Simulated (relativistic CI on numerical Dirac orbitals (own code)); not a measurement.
## What each ingredient does to the levels of Ts LXXIII

Base calculation: Dirac-Coulomb-Breit CI, orbitals from a KLI potential per configuration, model QED, unscaled Slater integrals.

Configurations in the expansion (outside the closed core [Ar] 3d10): 4s²4p⁶4d⁹, 4s²4p⁶4d⁸4f, 4s²4p⁵4d¹⁰, 4s²4p⁵4d⁹4f, 4s4p⁶4d¹⁰, 4s²4p⁶4d⁸5s, 4s4p⁶4d⁹4f, 4s²4p⁶4d⁷4f5s, 4s²4p⁶4d⁸5p, 4s²4p⁶4d⁸5d, 4s²4p⁵4d⁹5s, 4s²4p⁶4d⁷5s², 4s²4p⁶4d⁶4f5s², 4s²4p⁵4d⁷4f5s², 4s4p⁶4d⁷4f5s². Double excitations out of closed p, d and f shells are left out; levels of such configurations are missing from the list, as are those of other unlisted configurations, and high levels can miss mixing partners.

The lowest level and the first level of each name with at least 55 % of one term (blank where a level has no safe partner in the second run):

```
              Level  Base (eV)  Shift (eV)
    4s²4p⁶4d⁹ ²D5/2      0.000       0.000
    4s²4p⁶4d⁹ ²D3/2    188.814      -0.002
4s²4p⁶4d⁸4f ⁴I°15/2    462.719      +2.592
4s²4p⁶4d⁸4f ⁴H°13/2    467.478      +2.592
  4s²4p⁵4d¹⁰ ²P°3/2    557.907      +0.888
 4s²4p⁶4d⁸4f ⁴F°3/2    584.194      +2.571
4s²4p⁶4d⁸4f ⁴I°11/2    592.435      +2.592
4s²4p⁶4d⁸4f ²K°13/2    596.678      +2.592
4s²4p⁶4d⁸4f ²I°11/2    613.411      +2.592
 4s²4p⁶4d⁸4f ⁴F°9/2    647.720      +2.592
4s²4p⁶4d⁸4f ⁴I°13/2    651.297      +2.592
4s²4p⁶4d⁸4f ²K°15/2    655.908      +2.592
```

At this charge energies of transitions that change n are usually good to better than 1 %, and those within a shell (Δn = 0) to a few per cent.

Problem. One thing was changed in a second run, which moved the levels as shown. Which?
A. P86 correlation estimate
B. QED terms removed
C. configuration mixing switched off
D. Breit term removed

Solution. A. P86 correlation estimate. A correlation estimate moves all levels of a configuration together before mixing; mixed levels move by a weighted share.

LS names give the leading component of a level, which can be under half, so a name can repeat, a term be missing and a line seem to break the LS rules.

Run times: two timed runs behind this took 2 s of wall time each, on one thread of Intel Xeon Platinum 8375C (Ice Lake). The hosts were shared with other jobs.
